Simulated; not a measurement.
**Molecular dynamics of C$_{2}$H$_{3}$BF**

The input (input.yaml):

```yaml
crystal:
  periodic: [false, false, false]
  atoms:
    - { symbol: C, position_ang: [-0.557027, 0.770668, -0.470973] }
    - { symbol: B, position_ang: [0.262144, -0.346277, 0.189465] }
    - { symbol: C, position_ang: [0.970776, -1.327106, 0.784821] }
    - { symbol: F, position_ang: [1.671854, -2.292107, 1.374846] }
    - { symbol: H, position_ang: [-1.064863, 0.433889, -1.382846] }
    - { symbol: H, position_ang: [-1.338974, 1.114806, 0.22244] }
    - { symbol: H, position_ang: [0.05611, 1.646128, -0.717742] }
magnetization:
  spin_polarized: true
  initial_magnetization: 1
basis:
  gaussian: { orbitals: "6-31G" }
hamiltonian:
  xc: b3lyp
  dispersion: d4
md:
  timestep: 4.0
  n_steps: 40
  ensemble: nvt_langevin
  temperature: 700.0
  initial_velocities: maxwell_boltzmann
  seed: 374797
  friction: 0.02
```

Run as:

```bash
$ dft run input.yaml --threads 1 --pin off --max-ram 2048MiB --backend cpu --events-out ev --progress --plain --runs-dir out
```

It starts from a relaxed structure.

Output, in part (step lines, the closing report, with atoms numbered from 0):

```
md step     0: t =     0.00 fs  T =   600.0 K  F+E_penalty+E_count = -5511.36808397 eV  E_kin = 0.542892 eV  (148 SCF iters)
[... lines left out ...]
Total energy: -5493.05793147 eV, -201.8661556530 hartree
Atom 0 at    -6.315112    -7.948288     1.741366 Å, force     0.000068     0.000032    -0.000020 eV/Å
Atom 1 at     2.074970    -0.115231     1.977627 Å, force    -0.153060    -0.077663    -0.061566 eV/Å
Atom 2 at     1.330215    -1.335000     1.601536 Å, force     0.188758     0.442382     0.107540 eV/Å
Atom 3 at     1.554946    -2.650561     1.561349 Å, force    -0.035772    -0.364745    -0.045943 eV/Å
Atom 4 at   -10.623211     8.035693     9.355817 Å, force    -0.009727     0.004332    -0.006536 eV/Å
Atom 5 at   -13.613299     9.352428     7.382907 Å, force     0.009732    -0.004337     0.006525 eV/Å
Atom 6 at    81.348717   112.493143   -60.473628 Å, force     0.000002    -0.000000     0.000000 eV/Å
Dipole moment:    -0.030103     0.019478    -0.008976 e Å
```

The steps, from the saved trajectory:

| time (fs) | T (K) | potential energy less start (eV) |
| --- | --- | --- |
| 0 | 600 | 0.000 |
| 4 | 649 | 0.542 |
| 8 | 896 | 2.149 |
| 12 | 3334 | 4.126 |
| 16 | 147705 | 18.608 |
| 20 | 535018 | 11.109 |
| 24 | 456312 | 13.318 |
| 28 | 388653 | 13.520 |
| 32 | 332688 | 15.006 |
| 36 | 283064 | 16.026 |
| 40 | 238235 | 16.152 |
| 44 | 203093 | 15.938 |
| 48 | 175002 | 15.946 |
| 52 | 149632 | 15.878 |
| 56 | 127003 | 15.295 |
| 60 | 107325 | 15.515 |
| 64 | 93088 | 16.219 |
| 68 | 79365 | 17.002 |
| 72 | 68472 | 16.213 |
| 76 | 58372 | 14.419 |
| 80 | 51738 | 14.659 |
| 84 | 44257 | 14.784 |
| 88 | 38662 | 13.565 |
| 92 | 33061 | 13.881 |
| 96 | 27347 | 14.721 |
| 100 | 22488 | 14.165 |
| 104 | 22365 | 15.278 |
| 108 | 27034 | 18.612 |
| 112 | 23846 | 18.366 |
| 116 | 19686 | 18.565 |
| 120 | 16686 | 18.419 |
| 124 | 14166 | 18.500 |
| 128 | 12389 | 18.632 |
| 132 | 11007 | 18.613 |
| 136 | 9452 | 18.478 |
| 140 | 8008 | 18.375 |
| 144 | 6238 | 18.398 |
| 148 | 5410 | 18.490 |
| 152 | 4852 | 18.487 |
| 156 | 4296 | 18.377 |
| 160 | 4299 | 18.311 |

All steps were run. The temperature shot up to 540000 K, far beyond the bath's, so the integration failed: the time step of 4 fs is too long for the fastest motions that this run met, and the later frames carry no physical meaning.

Parted: C1–B2 1.53 → 11.48 Å, C1–H5 1.10 → 18.22 Å, C1–H6 1.10 → 19.61 Å, C1–H7 1.10 → 161.44 Å. It ends as C + CBF + H + H + H. Pairs count as bonded within 1.25 times the sum of covalent radii (0.12 Å more for H–H).

Last frame:

```xyz
7
Properties=species:S:1:pos:R:3
C -6.315 -7.948 1.741
B 2.075 -0.115 1.978
C 1.330 -1.335 1.601
F 1.555 -2.651 1.561
H -10.623 8.036 9.356
H -13.613 9.352 7.383
H 81.349 112.493 -60.474
```

Run time: 13 min on 1 thread of Arm Neoverse N1 (shared host), peak memory 0.14 GiB.
